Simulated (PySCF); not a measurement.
Ranking problems on computed properties.

Species are written as SMILES; each is one conformer at its optimised geometry, gas phase, non-relativistic unless stated. Electronic properties by PySCF.

The conformers computed, where there is a choice (atom-mapped SMILES and torsion angles):
- `[CH3:1][NH:2][C:3](=[O:4])/[CH:5]=[CH:6]\[CH2:7][OH:8]`: C1–N2–C3–O4 0°, N2–C3–C5–C6 179°, C5–C6–C7–O8 48°, H–O8–C7–C6 -62°
- `[CH2:1]=[C:2](/[C:3]([Cl:4])=[CH:5]\[F:6])[C:7]([F:8])([F:9])[F:10]`: C1–C2–C3–Cl4 22°, C1–C2–C7–F8 -138°
- `[CH2:1]=[CH:2]/[CH:3]=[CH:4]/[C:5](=[O:6])[Cl:7]`: C1–C2–C3–C4 180°, C3–C4–C5–O6 0°
- `[CH2:1]=[C:2]([F:3])[C:4]([F:5])([F:6])[C:7]([F:8])([F:9])[F:10]`: C1–C2–C4–F5 -118°, C2–C4–C7–F8 69°
- `[CH:1]#[C:2][SiH2:3][c:4]1[cH:5][cH:6][cH:7][cH:8][cH:9]1`: C2–Si3–C4–C5 27°

(1) Rank by static isotropic polarisability, highest first (PBE0/def2-SVPD at GFN2-xTB geometries).
A. `C=C(F)C(F)(F)C(F)(F)F`
B. `C=C(/C(Cl)=C\F)C(F)(F)F`
C. `C(=C(C)C)=C`
D. `C=C/C=C/C(=O)Cl`
E. `CNC(=O)/C=C\CO`
F. `Cc1cc(F)c([SiH3])nn1`
G. `[SiH2](c1ccccc1)C#C`

(2) Rank by lowest triplet excitation (Tamm–Dancoff), highest first (TDA PBE0/def2-SVPD at GFN2-xTB geometries).
A. `C=C(/C(Cl)=C\F)C(F)(F)F`
B. `CNC(/C=C\CO)=O`
C. `C=C(F)C(F)(F)C(F)(F)F`
D. `C=C/C=C/C(=O)Cl`
E. `C#C[SiH2]c1ccccc1`
F. `C=C=C(C)C`

(3) By how much do the two ends of that ranking differ?

(4) Rank by dipole moment, lowest first (PBE0/def2-SVPD at GFN2-xTB geometries).
A. `C=C/C=C/C(=O)Cl`
B. `CC1=CC(F)=C([SiH3])N=N1`
C. `C=C=C(C)C`
D. `CNC(=O)/C=C\CO`
E. `C=C(F)C(F)(F)C(F)(F)F`

(5) Rank by electronic spatial extent ⟨r²⟩ about the centre of nuclear charge, highest first (PBE0/def2-SVPD at GFN2-xTB geometries).
A. `C=C/C=C/C(=O)Cl`
B. `C=C(F)C(F)(F)C(F)(F)F`
C. `C#C[SiH2]c1ccccc1`
D. `C(/C(=O)NC)=C/CO`
E. `FC(F)(F)C(/C(Cl)=C\F)=C`
F. `Cc1cc(F)c([SiH3])nn1`
G. `C=C=C(C)C`

(6) By how much do the two ends of that ranking differ?

(7) Rank by lowest singlet excitation, lowest first (TDDFT PBE0/def2-SVPD at GFN2-xTB geometries).
A. `C#C[SiH2]C1=CC=CC=C1`
B. `Cc1cc(F)c([SiH3])nn1`
C. `CNC(=O)/C=C\CO`
D. `C=C(/C(Cl)=C\F)C(F)(F)F`
E. `C=C=C(C)C`
F. `C=C(F)C(F)(F)C(F)(F)F`

(8) Rank by smallest rotational constant, lowest first (GFN2-xTB).
A. `CNC(=O)/C=C\CO`
B. `C=C/C=C/C(=O)Cl`
C. `C=C(F)C(F)(F)C(F)(F)F`
D. `Clc1n[nH]cp1`
E. `C#C[SiH2]c1ccccc1`

(9) By how much do the two ends of that ranking differ?

Results:

(1) G (114.2 au), F (99.5 au), D (91.0 au), E (80.7 au), B (77.9 au), C (65.1 au), A (53.7 au).

(2) F (4.57 eV), C (4.31 eV), E (4.09 eV), B (3.75 eV), A (3.07 eV), D (2.64 eV).

(3) By 1.93 eV, between `C=C=C(C)C` and `C=C/C=C/C(=O)Cl`.

(4) C (0.60 D), E (2.35 D), B (2.84 D), A (4.45 D), D (5.13 D).

(5) C (1620 bohr²), E (1577 bohr²), F (1529 bohr²), A (1347 bohr²), D (1184 bohr²), B (1158 bohr²), G (505 bohr²).

(6) By 1115 bohr², between `C#C[SiH2]c1ccccc1` and `C=C=C(C)C`.

(7) B (3.45 eV), C (4.59 eV), D (5.05 eV), A (5.41 eV), E (5.65 eV), F (7.39 eV).

(8) E (0.686 GHz), B (0.781 GHz), A (0.986 GHz), C (1.076 GHz), D (1.412 GHz).

(9) By 0.726 GHz, between `Clc1n[nH]cp1` and `C#C[SiH2]c1ccccc1`.

Run times: 8 timed runs behind this (inputs of 8 to 17 atoms) needed 20 s to 2.6 min of wall time each (median 45 s), on one thread of various Arm Neoverse and Intel Xeon processors (where recorded). Some hosts were shared, so the times are rough.
